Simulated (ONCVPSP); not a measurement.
**Pseudopotential generation for Th (Z = 90): ONCV, PBEsol, scalar-relativistic.**

ONCVPSP 4.0.1 input, shortened (lines: element, Z, core and valence counts, functional; n l f; lmax; l rc ep ncon nbas qcut; lloc lpopt rc5 dvloc0; l nproj debl; icmod fcfact rcfact), PBEsol, scalar-relativistic:

```
  Th 90.00   13    4  -116133      upf
    1    0    2.00
    2    0    2.00
    2    1    6.00
    3    0    2.00
    3    1    6.00
    3    2   10.00
    4    0    2.00
    4    1    6.00
    4    2   10.00
    4    3   14.00
    5    0    2.00
    5    1    6.00
    5    2   10.00
    6    0    2.00
    6    1    6.00
    6    2    2.00
    7    0    2.00
    3
    0    2.40    0.00    4    8    4.20
    1    2.30    0.00    4    7    6.30
    2    4.00    0.00    3    8    4.40
    3    4.25    0.19    4    9    2.40
    4    5    1.45    1.00
    0    2    0.90
    1    2    1.50
    2    3    2.00
    3    2    3.30
    0    0.00    0.00
```

In the f channel the program set the typed energies aside and used -0.141, 3.159 Ha.

(1) Estimate the cutoffs (Ha) at which the residual kinetic energy of the hardest occupied pseudo-wave falls to 1 and 0.1 mHa per electron.

(2) Does the potential have ghost states?

(3) Which valence shell sets the plane-wave cutoff?

(4) Tests: 6s2 6p6 6d2 7s1; 6s2 6p6 6d2 7s0; 6s2 6p6 6d1 7s0; 5f1 6s2 6p6 6d1 7s1. Which has the largest error in its energy relative to the reference configuration, and how large is it?

Results:

(1) 13 Ha and 15 Ha.

(2) Ghosts flagged at negative energy: s at -36.7 eV; GHOST(+) flagged for p at 78.9 eV, f at 91.8 eV, d at 160.7 eV, f at 265.6 eV, f at 594.9 eV. A true bound ghost makes a file unfit for plane-wave use.

(3) 6p: 13 Ha for 1 mHa per electron, against 7 Ha for 6s.

(4) 5f1 6s2 6p6 6d1 7s1, with +854 meV (all-electron minus pseudo) on +6.66 eV.

The ONCVPSP run behind this took 8.8 s of wall time on one thread (processor not recorded).
